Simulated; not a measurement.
A set of 12 reactions (isomerisation), with CCSD(T)/CBS values in kJ/mol:

| reaction | ΔE |
| --- | --- |
| `C=C(C=N)OC` → `COCCC#N` | -63.9 |
| `CCC(C)S` → `CC(C)CS` | 0.8 |
| `CC=C=S` → `C=C=CS` | 56.6 |
| `C=NC(F)O[SiH3]` → `N[Si]1(F)CCO1` | -381.8 |
| `N[Si@@H]1C[Si@H]1[SiH3]` → `[SiH3][SiH]1NC[SiH2]1` | 21.1 |
| `CCC(C)S` → `CSC(C)C` | 7.5 |
| `C=NC(N)(F)F` → `FC1(F)NCN1` | 41.5 |
| `O[SiH]1CB(F)C1` → `C[Si]1(F)CBO1` | -145.2 |
| `BN(B)CC=C` → `CN1BCBC1` | -37.2 |
| `C[BH][GeH2][SiH3]` → `B[CH2][GeH2][SiH3]` | -3.6 |
| `SC1=C[SiH2]1` → `C#C[SiH2]S` | -110.5 |
| `CC1=NC=C1` → `C=C1CC1=N` | -42.9 |

Computed with an electronic-structure code on PBE0-D4/def2-TZVP structures; ΔE is electronic, products minus reactants. CBS: MP2 limit from def2 TZ/QZ plus the TZ coupled-cluster correction, frozen cores. DFT in def2-TZVPP. B3LYP here is the variant with VWN-RPA as its local correlation; programs differ in this. For Ge outer-core shells are correlated without core-valence functions, which leaves a few kJ/mol of doubt a bond. Scalar relativity is left out up to krypton. One conformer a species, not always the lowest.

Give the mean, mean absolute and largest difference (level minus CCSD(T)/CBS, kJ/mol) for: ωB97X-V, ωB97M-V, B2PLYP, r2SCAN, PBE0, B3LYP, MP2/def2-TZVPP, SCS-MP2/def2-TZVPP, CCSD/def2-TZVPP, HF/def2-QZVPP, MP2/def2-QZVPP, SCS-MP2/def2-QZVPP, MP2/CBS(def2), CCSD/CBS(def2). (Estimate.)

The calculation gave: 
```
             level  mean  mean absolute  largest
           ωB97X-V  -1.7            7.8     17.6
           ωB97M-V  -1.1            4.6     12.2
            B2PLYP   0.7            4.8    -19.1
            r2SCAN   1.1           10.6    -34.8
              PBE0  -0.6           11.6     32.4
             B3LYP   2.5            8.2    -29.3
    MP2/def2-TZVPP  -3.0            5.7    -16.9
SCS-MP2/def2-TZVPP  -1.7            5.6    -18.8
   CCSD/def2-TZVPP  -0.8            3.5      9.8
     HF/def2-QZVPP  -1.4           13.3     31.2
    MP2/def2-QZVPP  -3.7            6.2    -19.6
SCS-MP2/def2-QZVPP  -2.5            4.4    -16.0
     MP2/CBS(def2)  -4.1            6.5    -24.1
    CCSD/CBS(def2)  -2.0            2.6     -5.0
```

The largest T1 diagnostic in the set is 0.019, for `CC1=NC=C1` (customary mark 0.02).

CCSD(T)/CBS is a level of theory with its own doubt, and the functionals carry their triple-zeta basis error, so these figures describe this set and don't rank the functionals.

Wall times of runs on species here (8 to 15 atoms): PBE0-D4/def2-TZVPP single point (23 runs), 1.7 to 17 s each on 2 to 4 threads, plus one NVIDIA H100 GPU for one of the runs; B97M-V/def2-TZVPP single point (12 runs), 3.4 to 15 s each on 2 to 4 threads; PBE0-D4/def2-TZVP relaxation (23 runs), 12 to 71 s each on 2 to 4 threads, plus one NVIDIA H100 GPU for one of the runs; CCSD(T)/def2-TZVPP single point (23 runs), 17 s to 18 min each on 2 to 4 threads, plus one NVIDIA H100 GPU for one of the runs. They ran on various AMD EPYC, Arm Neoverse and Intel Xeon processors (where recorded). Some hosts and some GPUs were shared, and the program was a development build.
